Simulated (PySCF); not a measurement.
A survey of $^{29}$Si NMR shifts

[PySCF 2.14.0 with density-fitted response routines: GIAO PBE0/pcSseg-1 shieldings; structure optimised with GFN2-xTB; no relativistic terms; one averaged value for each set of equivalent atoms; no solvent; one conformer]

Shieldings were converted by a linear fit to measured shifts: $^{29}$Si: δ = 279.94 − 0.822σ (rms 8.9 ppm, 72 shifts, 25.8 ppm with the 6 outliers that the fit left out vs TMS, solution or neat liquid). A few per cent of atoms miss by over 2 rms, more outside the fitted compound classes.

Task: Give the $^{29}$Si shifts of `[SiH3]O[SiH2][SiH2]CCl`, `C#C[C@@H]1[C@H](C=C)C[Si@@H]1O`, `C=C(C)c1coc([SiH3])c1`, `COC[SiH2][SiH2]C=O`, `F[Si@@H]([SiH2]P)C1C[SiH2]C1`, `CC[Si@H](CC#N)S[SiH2]N`, `[SiH3][Si@@H](P)C1CSC1`, `C=CO[SiH2]OC[SiH3]`.

Result: 
```tsv
compound	environment	δ (ppm)
[SiH3:1][O:2][SiH2:3][SiH2:4][CH2:5][Cl:6]	Si3: silicon bonded to O, Si, 2 H	-30.4
[SiH3:1][O:2][SiH2:3][SiH2:4][CH2:5][Cl:6]	Si1: silicon bonded to O, 3 H	-41.0
[SiH3:1][O:2][SiH2:3][SiH2:4][CH2:5][Cl:6]	Si4: silicon bonded to C, Si, 2 H	-69.5
C#C[C@@H]1[C@H](C=C)C[Si@@H]1O	silicon bonded to 2 C, O, H, in a 4-membered ring	-20.5
C=C(C)c1coc([SiH3])c1	silicon bonded to C, 3 H	-78.4
[CH3:1][O:2][CH2:3][SiH2:4][SiH2:5][CH:6]=[O:7]	Si4: silicon bonded to C, Si, 2 H	-62.4
[CH3:1][O:2][CH2:3][SiH2:4][SiH2:5][CH:6]=[O:7]	Si5: silicon bonded to C, Si, 2 H	-81.9
[F:1][Si@@H:2]([SiH2:3][PH2:4])[CH:5]1[CH2:6][SiH2:7][CH2:8]1	Si2: silicon bonded to C, F, Si, H	20.0
[F:1][Si@@H:2]([SiH2:3][PH2:4])[CH:5]1[CH2:6][SiH2:7][CH2:8]1	Si7: silicon bonded to 2 C, 2 H, in a 4-membered ring	-29.0
[F:1][Si@@H:2]([SiH2:3][PH2:4])[CH:5]1[CH2:6][SiH2:7][CH2:8]1	Si3: silicon bonded to P, Si, 2 H	-89.9
[CH3:1][CH2:2][Si@H:3]([CH2:4][C:5]#[N:6])[S:7][SiH2:8][NH2:9]	Si3: silicon bonded to 2 C, S, H	-10.5
[CH3:1][CH2:2][Si@H:3]([CH2:4][C:5]#[N:6])[S:7][SiH2:8][NH2:9]	Si8: silicon bonded to N, S, 2 H	-25.0
[SiH3:1][Si@@H:2]([PH2:3])[CH:4]1[CH2:5][S:6][CH2:7]1	Si2: silicon bonded to C, P, Si, H	-44.3
[SiH3:1][Si@@H:2]([PH2:3])[CH:4]1[CH2:5][S:6][CH2:7]1	Si1: silicon bonded to Si, 3 H	-101.0
[CH2:1]=[CH:2][O:3][SiH2:4][O:5][CH2:6][SiH3:7]	Si4: silicon bonded to 2 O, 2 H	-32.9
[CH2:1]=[CH:2][O:3][SiH2:4][O:5][CH2:6][SiH3:7]	Si7: silicon bonded to C, 3 H	-66.0
```

Cost: 8 timed runs behind this (PBE0/pcSseg-1 NMR shielding; inputs of 15 to 21 atoms) took 36 s to 1.9 min of wall time each (median 49 s), on one thread of various Arm Neoverse and Intel Xeon processors. The hosts were shared with other jobs, which can slow a run.
